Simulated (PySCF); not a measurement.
Field gradients from PBE0/pcSseg-1 densities (PySCF, non-relativistic) at GFN2-xTB geometries, isolated species, one conformer each; χzz is the principal value of largest magnitude, with Q(17O) = −0.0256 b, Q(14N) = 0.02044 b, Q(35Cl) = −0.0817 b. GFN2-xTB bond lengths can be off by several hundredths of an ångström, more for odd bonds, and the gradients follow them. The basis is small and wasn't made for field gradients, so the couplings can be 20 % off.

Task: Rank these 17O sites by the size of the quadrupole coupling, smallest first.
A. The carbonyl oxygen of `CC(=O)[Si@@H]1C=CCN1`
B. O9 (silyl ether oxygen) in `[CH3:1][C:2](=[O:3])[C@@H:4]1[CH2:5][C@@:6]1([Cl:7])[CH2:8][O:9][SiH3:10]`
C. The aldehyde oxygen of `CC[C@]([SiH3])(C#N)C=O`
D. O2 (ether oxygen) in `[CH3:1][O:2]/[C:3]([CH3:4])=[C:5](/[CH:6]=[O:7])[CH2:8][SiH2:9][Cl:10]`
E. The furan-type oxygen of `Cc1ccoc1N[SiH3]`
F. O6 (silyl ether oxygen) in `[CH3:1][C:2](=[O:3])/[C:4](=[CH:5]/[O:6][SiH3:7])[C@@H:8]([CH3:9])[Cl:10]`

Result: E (8.999 MHz), F (9.550 MHz), B (10.39 MHz), D (11.07 MHz), C (11.84 MHz), A (12.77 MHz).

Task: These 14N couplings (χzz in MHz, η) are listed in rising order: (-4.921, 0.40); (-4.625, 0.18); (-4.264, 0.38); (-3.521, 0.23). Assign them to: the silicon-bound nitrogen of `C=C[C@@H]1CC(=O)[SiH2]N1`; the nitrile nitrogen of `CC[C@]([SiH3])(C#N)C=O`; the pyrrole-type nitrogen of `Cn1cccc1O[SiH3]`; the silicon-bound nitrogen of `C=CCC[SiH](N)N`.

Result: -4.921 MHz, η 0.40: the silicon-bound nitrogen of `C=C[C@@H]1CC(=O)[SiH2]N1`; -4.625 MHz, η 0.18: the nitrile nitrogen of `CC[C@]([SiH3])(C#N)C=O`; -4.264 MHz, η 0.38: the silicon-bound nitrogen of `C=CCC[SiH](N)N`; -3.521 MHz, η 0.23: the pyrrole-type nitrogen of `Cn1cccc1O[SiH3]`.

Task: These 35Cl couplings (χzz in MHz, η) are listed in rising order: (-77.46, 0.02); (-73.93, 0.02); (-40.55, 0.05). Assign them to: the alkyl chlorine of `CC(=O)/C(=C/O[SiH3])[C@@H](C)Cl`; the silicon-bound chlorine of `CC(C)=C(C=O)OC[SiH2]Cl`; the alkyl chlorine of `CC(=O)[C@@H]1C[C@@]1(Cl)CO[SiH3]`.

Result: -77.46 MHz, η 0.02: the alkyl chlorine of `CC(=O)[C@@H]1C[C@@]1(Cl)CO[SiH3]`; -73.93 MHz, η 0.02: the alkyl chlorine of `CC(=O)/C(=C/O[SiH3])[C@@H](C)Cl`; -40.55 MHz, η 0.05: the silicon-bound chlorine of `CC(C)=C(C=O)OC[SiH2]Cl`.

All sites together:

```tsv
nucleus	site	Vzz (au)	η	χzz (MHz)
17O	the carbonyl oxygen of CC(=O)[Si@@H]1C=CCN1	-2.123	0.60	12.77
17O	O6 (silyl ether oxygen) in [CH3:1][C:2](=[O:3])/[C:4](=[CH:5]/[O:6][SiH3:7])[C@@H:8]([CH3:9])[Cl:10]	1.588	0.32	-9.550
17O	the aldehyde oxygen of CC[C@]([SiH3])(C#N)C=O	-1.968	0.53	11.84
17O	the furan-type oxygen of Cc1ccoc1N[SiH3]	1.496	0.29	-8.999
17O	O9 (silyl ether oxygen) in [CH3:1][C:2](=[O:3])[C@@H:4]1[CH2:5][C@@:6]1([Cl:7])[CH2:8][O:9][SiH3:10]	1.727	0.40	-10.39
17O	O2 (ether oxygen) in [CH3:1][O:2]/[C:3]([CH3:4])=[C:5](/[CH:6]=[O:7])[CH2:8][SiH2:9][Cl:10]	1.841	0.55	-11.07
14N	the silicon-bound nitrogen of C=C[C@@H]1CC(=O)[SiH2]N1	-1.025	0.40	-4.921
14N	the nitrile nitrogen of CC[C@]([SiH3])(C#N)C=O	-0.963	0.18	-4.625
14N	the pyrrole-type nitrogen of Cn1cccc1O[SiH3]	-0.733	0.23	-3.521
14N	the silicon-bound nitrogen of C=CCC[SiH](N)N	-0.888	0.38	-4.264
35Cl	the alkyl chlorine of CC(=O)/C(=C/O[SiH3])[C@@H](C)Cl	3.851	0.02	-73.93
35Cl	the silicon-bound chlorine of CC(C)=C(C=O)OC[SiH2]Cl	2.112	0.05	-40.55
35Cl	the alkyl chlorine of CC(=O)[C@@H]1C[C@@]1(Cl)CO[SiH3]	4.035	0.02	-77.46
```

Run times: 10 timed runs behind this (PBE0/pcSseg-1 NMR shielding; inputs of 17 to 21 atoms) needed 53 s to 2.8 min of wall time each (median 61 s), on one thread of various Arm Neoverse and Intel Xeon processors. The hosts were shared with other jobs.
